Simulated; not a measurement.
Input:

Input:
```yaml
crystal:
  periodic: [false, false, false]
  atoms:
    - {symbol: Hf, position_ang: [0.00626689, 0.07922566, 0.01408664]}
    - {symbol: O, position_ang: [1.45341763, -0.19536886, -1.09128142]}
    - {symbol: H, position_ang: [1.87615443, 0.60606439, -1.42391984]}
    - {symbol: O, position_ang: [-1.36254441, -0.58570961, 1.05193674]}
    - {symbol: H, position_ang: [-1.90648289, 0.08162347, 1.48858921]}
basis:
  gaussian:
    orbitals: def2-TZVP
hamiltonian:
  xc: b3lyp
  dispersion: d3bj
magnetization: {spin_polarized: true, initial_magnetization: 2}
relax: {f_tol: 0.002, max_steps: 150}
```

### Question
Which total energy does the run end on?

### Answer
-199.80542 Eh (B3LYP-D3(BJ)/def2-TZVP). The basis has 114 functions.
